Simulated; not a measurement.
`C[SiH2]C=O` + `[NH2][ZnH]` → `C[SiH2][NH][ZnH]` + `C=O` at 500 K and 1 bar (ligand exchange at the Si–C bond).

Gas-phase electronic energies from the program, PBE0-D4/def2-TZVP geometries. CCSD(T)/CBS is the MP2 limit (def2-TZVPP, def2-QZVPP) plus CCSD(T) − MP2 in def2-TZVPP, frozen cores. This one scheme is used for every species. Scalar relativity is left out up to krypton. One conformer a species, not always the lowest.

| species | CCSD(T)/CBS energy (Eh) | H − E (kJ/mol) | S (J/(mol·K)) |
| --- | --- | --- | --- |
| `C[SiH2]C=O` | -443.94476 | 229.6 | 384.9 |
| `[NH2][ZnH]` | -1834.88092 | 106.3 | 294.3 |
| `C[SiH2][NH][ZnH]` | -2164.46335 | 247.7 | 425.8 |
| `C=O` | -114.39408 | 87.9 | 238.5 |

H − E and S are ideal-gas, rigid-rotor, harmonic terms from PBE0-D4/def2-TZVP, for one conformer and one mirror image of each species. 1 Eh = 2625.50 kJ/mol, R = 8.31446 J/(mol·K).

Problem. By hand: ΔE, ΔH, ΔS and ΔG.

Solution. ΔE = (-2164.46335) + (-114.39408) − (-443.94476) − (-1834.88092) = -0.03175 Eh = -83.4 kJ/mol. Δ(H − E) = 247.7 + 87.9 − 229.6 − 106.3 = -0.3, so ΔH = -83.7 kJ/mol. ΔS = 425.8 + 238.5 − 384.9 − 294.3 = -14.9 J/(mol·K). ΔG = -83.7 − 500 × (-14.9)/1000 = -76.2 kJ/mol.

Problem. By hand: the equilibrium constant, and the temperature at which ΔG would vanish if ΔH and ΔS stayed fixed.

Solution. log₁₀ K = −ΔG/(RT ln 10) = 8.0. ΔG = 0 at ΔH/ΔS = 5617 K, far beyond where these terms or the molecules hold.

The number of gas molecules stays the same, so ΔS is small and ΔH decides. A doubt of 5 kJ/mol in ΔE shifts log₁₀ K by 0.5 here. Other conformers and mirror images would add mixing entropy, several J/(mol·K) or more a flexible species. Modes under 60 cm⁻¹, often nearly free rotors, make the harmonic entropy too high. These are equilibria of isolated gas molecules and say nothing of rates. Largest T1 diagnostic: 0.016 (customary marks: 0.02 for closed shells, 0.045 for open ones).

Wall times of runs on species here (4 to 11 atoms): PBE0-D4/def2-TZVPP single point (4 runs), 0.35 to 3.4 s each on 2 to 4 threads; CCSD(T)/def2-QZVPP single point, 7 s on 2 threads; PBE0-D4/def2-TZVP relaxation (4 runs), 4.1 to 52 s each on 2 to 4 threads; MP2/def2-QZVPP single point, 27 s on 2 threads; CCSD(T)/def2-TZVPP single point (2 runs), 1 s to 1.8 min each on 2 threads; PBE0-D4/def2-TZVP vibrational analysis (4 runs), 4 s to 2.6 min each on 2 to 4 threads. They ran on Arm Neoverse V2 or Intel Xeon Platinum 8488C (where recorded). Some hosts were shared with other jobs. The program was a development build.
